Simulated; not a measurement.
All-electron atom: neutral chromium in [Ar] 3d3 4s1 4d2 (not the ground configuration). Method: scalar-relativistic Kohn-Sham, LDA (Slater exchange, Perdew-Wang correlation), spin-polarised, spherical densities, point nucleus; open shells are filled with parallel spins first; computed with a radial shooting solver on a logarithmic mesh with Libxc functionals.

Normalised radial functions P(r) = r R(r), r in bohr:

```
   r/bohr * 3s up, o 3d down, + 4d up (the largest magnitude, 1.07, reaches the edge; | marks zero, & curves that meet)
 0.002086                             &*
 0.003239                             & *
  0.00499                             &  *
 0.007747                             &   *
  0.01203                             &     *
  0.01868                             &       *
  0.02877                             &        *
  0.04467                             &       *
  0.06936                             +o *
   0.1068                       *     + o
   0.1659              *              |+  o
   0.2576                *            | +      o
      0.4                             |  + *          o
   0.6161                             |   +                 o   *
   0.9566                             |   +                 o    *
    1.485                             +           *   o
    2.288                        +    | *     o
    3.552                    +        * o
    5.516                  +          &
    8.564                      +      &
    13.19                           + &
    20.48                             &
```

3s up: eigenvalue -92.215 eV, 2 radial nodes at r = 0.0832, 0.361 bohr, <r> = 0.891 bohr, 90 % of the charge inside 1.33 bohr. 3d down (empty): eigenvalue -16.322 eV, 0 radial nodes, <r> = 1.16 bohr, 90 % of the charge inside 1.96 bohr. 4d up: eigenvalue -1.345 eV, 1 radial node at r = 1.55 bohr, <r> = 6.02 bohr, 90 % of the charge inside 9.31 bohr.

Time and hardware: the run behind this needed 0.17 s of wall time on one thread (processor not recorded).
